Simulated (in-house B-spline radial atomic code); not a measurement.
Whole-atom quantities along the 73-electron series, configuration [Xe] 4f14 5d5. Computed with a radial B-spline atomic code at the basis-set limit: non-relativistic Hartree-Fock, average of the configuration, point nuclei.

This level leaves out relativity, spin-orbit splitting included, which matters for heavy ions.

```tsv
ion	Z	E/Z² (Eh)	Σ<r²> (bohr²)	n(0)/Z³ (bohr⁻³)	Lamb diamagnetic shielding (ppm)	repulsion over attraction
Re2+	75	-2.806	42.48	0.71606	8888.7	0.15948
Os3+	76	-2.8201	37.507	0.71643	9043.49	0.15865
Ir4+	77	-2.834	33.796	0.7168	9197.75	0.15774
Pt5+	78	?	?	?	?	?
Au6+	79	-2.8611	28.392	0.71752	9505.22	0.15581
Hg7+	80	-2.8744	26.313	0.71787	9658.56	0.15479
Tl8+	81	?	?	?	?	?
Pb9+	82	-2.9003	22.939	0.71856	9964.68	0.15271
Bi10+	83	-2.9129	21.542	0.71889	10117.5	0.15165
Po11+	84	-2.9254	20.293	0.71922	10270.2	0.15058
At12+	85	?	?	?	?	?
Rn13+	86	-2.9497	18.15	0.71986	10575.3	0.14842
Fr14+	87	-2.9616	17.222	0.72018	10727.7	0.14735
Ra15+	88	-2.9732	16.373	0.72048	10880	0.14627
Ac16+	89	-2.9847	15.594	0.72079	11032.3	0.14519
Th17+	90	-2.996	14.876	0.72109	11184.4	0.14412
Pa18+	91	-3.0071	14.211	0.72138	11336.6	0.14306
U19+	92	-3.0181	13.595	0.72167	11488.6	0.142
Np20+	93	-3.0289	13.022	0.72195	11640.7	0.14094
```

Problem. Fill in the row of Pt5+.

Solution. E/Z² (Eh): -2.8477; Σ<r²> (bohr²): 30.84; n(0)/Z³ (bohr⁻³): 0.71716; Lamb diamagnetic shielding (ppm): 9351.63; repulsion over attraction: 0.15679.

Problem. Fill in the row of Tl8+.

Solution. E/Z² (Eh): -2.8874; Σ<r²> (bohr²): 24.515; n(0)/Z³ (bohr⁻³): 0.71822; Lamb diamagnetic shielding (ppm): 9811.7; repulsion over attraction: 0.15376.

Problem. Fill in the row of At12+.

Solution. E/Z² (Eh): -2.9376; Σ<r²> (bohr²): 19.168; n(0)/Z³ (bohr⁻³): 0.71954; Lamb diamagnetic shielding (ppm): 10422.8; repulsion over attraction: 0.1495.

Problem. With what power of Z does the column «Σ<r²> (bohr²)» change over this range?

Solution. A fit of the logarithm of its size against log Z from Z = 75 to 93 has slope -5.27. Unscreened non-relativistic hydrogenic orbitals would give -2.

Timing: 19 timed runs behind this took 0.07 to 0.15 s of wall time each (median 0.12 s), on one thread (processor not recorded).
